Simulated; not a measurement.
Values are calculated unless marked as measured or tabulated.
Problem. The radium ion Ra+, [Rn] 7s1. Code: a radial shooting solver on a logarithmic mesh with Libxc functionals. Model: non-relativistic Kohn-Sham, exchange-only B88, spin-polarised, spherical densities, point nucleus. Every spin shell is full or empty, so the densities are truly spherical. Functionals are evaluated on that one density, not self-consistently. Rank these exchange functionals by their error against the exact value of the orbitals, and give that value: LDA, PBE, RPBE, PW91, AM05, SOGGA, B86b, APBE, TPSS, SCAN, r2SCAN, TASK.

Solution. Exact: -401.182 hartree. From best to worst, with 100 (|E| - |E exact|)/|E exact| (equal figures are ties): PW91 0.00, SCAN +0.01, B86b -0.05, APBE +0.19, r2SCAN -0.24, RPBE -0.27, PBE -0.38, TPSS -0.49, SOGGA -1.78, TASK -1.79, AM05 -3.51, LDA -3.69.

The calculation behind this took 0.22 s of wall time on one thread (processor not recorded).
